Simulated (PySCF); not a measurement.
**Finite-field polarisability of At²⁺ (astatine, charge +2)**

[Xe] 4f14 5d10 6s2 6p3, high-spin 4S determinant. All numbers are calculated (PySCF 2.14, the spin-free X2C one-electron Hamiltonian (Gaussian nucleus), in ANO-RCC-VTZP). Frozen: [Xe] 4f14 5d10. Energy changes in a uniform field (μhartree):

```tsv
axis	F (au)	HF	MP2	CCSD	CCSD(T)
x	0.0037	-102.497	-102.824	-103.060	-103.083
x	0.0074	-410.016	-411.322	-412.264	-412.359
```

**Question.** Derive α along x at CCSD(T) from the two fields.

**Answer.** With ΔE = −αF²/2 − γF⁴/24, α = −(16 ΔE(F) − ΔE(2F))/(6F²) = 15.06 bohr³.

**Question.** And the mean polarisability at each level?

**Answer.** HF 14.97, MP2 15.02, CCSD 15.06, CCSD(T) 15.06 bohr³.

Spin-orbit coupling is strong in this species (close to jj coupling), so the high-spin LS determinant is a model state, not a physical level.

The basis has no added diffuse functions, which lowers α.

Time and hardware: the PySCF run behind this took 23 s on one thread of Arm Neoverse V1. The host was shared with other jobs. Work shared with other runs, such as the integrals, isn't counted.
